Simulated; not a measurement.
Stepwise reaction of `C[O][In]([F])[F]` with hydrogen sulfide, as a gas-phase model of exchange steps in deposition or etching. ΔE in kJ/mol.

Computed with an electronic-structure code on PBE0-D4/def2-TZVP structures; ΔE is electronic, products minus reactants. CBS: MP2 limit from def2 TZ/QZ plus the TZ coupled-cluster correction, frozen cores. This one scheme is used for every species. Functionals use def2-TZVPP. B3LYP here is the variant with VWN-RPA as its local correlation; programs differ in this. def2 core potentials past Kr. For In outer-core shells are correlated without core-valence functions, which leaves a few kJ/mol of doubt a bond. Each species was taken in one conformer, which may not be the lowest.

```csv
step,reaction,PBE-D4,B3LYP-D4,ωB97M-V,CCSD(T)/CBS
2,`C[O][In]([F])[SH]` + H₂S → `C[O][In]([SH])[SH]` + H–F,-34.4,-30.3,-31.1,-38.1
```

Q: Give the row of step 1, `C[O][In]([F])[F]` + H₂S → `C[O][In]([F])[SH]` + H–F. (Estimate.)

A: Computed: 
| step | reaction | PBE-D4 | B3LYP-D4 | ωB97M-V | CCSD(T)/CBS |
| --- | --- | --- | --- | --- | --- |
| 1 | `C[O][In]([F])[F]` + H₂S → `C[O][In]([F])[SH]` + H–F | -48.7 | -45.7 | -47.4 | -53.3 |

Q: By hand: ΔE of the 2 steps together at CCSD(T)/CBS.

A: (-53.3) + (-38.1) = -91.4 kJ/mol, or -45.7 kJ/mol a step.

In ΔE each step is higher than the one before. All are downhill at CCSD(T)/CBS. PBE-D4 differs from CCSD(T)/CBS by 3.7 to 4.6 kJ/mol a step. Isolated molecules leave out the surface, adducts and barriers. Largest T1 diagnostic: 0.017.

Wall-clock times of runs on species here (2 to 10 atoms): PBE-D4/def2-TZVPP single point (5 runs), 0.2 to 3.3 s each; B3LYP-D4/def2-TZVPP single point (5 runs), 0.25 to 7 s each; PBE0-D4/def2-TZVP relaxation (5 runs), 0.6 s to 3.5 min each; CCSD(T)/def2-TZVPP single point (5 runs), 0.25 s to 6.3 min each. They ran on 2 to 4 threads of Arm Neoverse V1 or Intel Xeon at 2.8 GHz (where recorded). Some hosts were shared, and the program was a development build.
